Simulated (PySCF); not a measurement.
# What settings do to a single point of [Ra(H2O)4]2+

The sound run of [Ra(H2O)4]2+ (singlet) uses PySCF 2.14.0, RKS PBE0, Ra CRENBL with ECP78, O def2-SVP, H def2-SVP; non-relativistic Hamiltonian with scalar-relativistic core potentials where named; density fitting; no spin-orbit coupling, grid (50, 194), threshold 1e-8 Eh and 55 cycles, at the relaxed geometry:

```xyz
13

Ra    0.0000    0.0000    0.0000
O     1.6755    1.5728    1.5165
H     2.4674    1.3067    2.0088
H     1.6230    2.5276    1.6776
O    -1.6757   -1.5164    1.5727
H    -1.6218   -1.6785    2.5279
H    -2.4684   -2.0080    1.3064
O     1.6755   -1.5728   -1.5165
H     1.6230   -2.5276   -1.6776
H     2.4674   -1.3067   -2.0088
O    -1.6757    1.5164   -1.5727
H    -2.4684    2.0080   -1.3064
H    -1.6218    1.6785   -2.5279
```

There Ra1 has a Mulliken charge of 1.45 e and the dipole about the centre of mass is 0.00 D. Each run below changes one thing and starts from free metal ions and neutral atoms unless it says otherwise; with 55 cycles, smearing, a level shift and second-order steps follow where DIIS fails, and their cycles count. Energy shifts count from the sound run.

| change | outcome | cycles | energy shift (eV) | largest force component (eV/Å) | charge on Ra1 (e) | dipole about the centre of mass (D) |
| --- | --- | --- | --- | --- | --- | --- |
| start from the bare core Hamiltonian, limit 80 cycles | converged | 11 | 0.0000 | 0.02 | 1.45 | 0.00 |
| threshold 1e-06 | converged | 6 | 0.0000 | 0.02 | 1.45 | 0.00 |
| all coordinates × 0.94 | converged | 8 | 1.10 | 3.71 | 1.42 | 0.00 |

(1) How does the run with this change end: grid (15, 26)?

Unsound on purpose, so not properties of the compound: grid (15, 26).

Forces carry noise of the integration grid, about 0.01 to 0.03 eV/Å.

A frequency check found unstable modes (3, the lowest at -42 cm⁻¹), so the relaxed geometry is probably a saddle point.

Results:

(1) outcome converged, cycles 8, energy shift (eV) 1.02, largest force component (eV/Å) 1.85, charge on Ra1 (e) 1.44, dipole about the centre of mass (D) 0.00.

Cost: 6 timed runs behind this (inputs of 13 atoms) took 2.5 to 78 s of wall time each (median 4 s), on 4 threads of Arm Neoverse V1. The hosts were shared, so the times are rough.
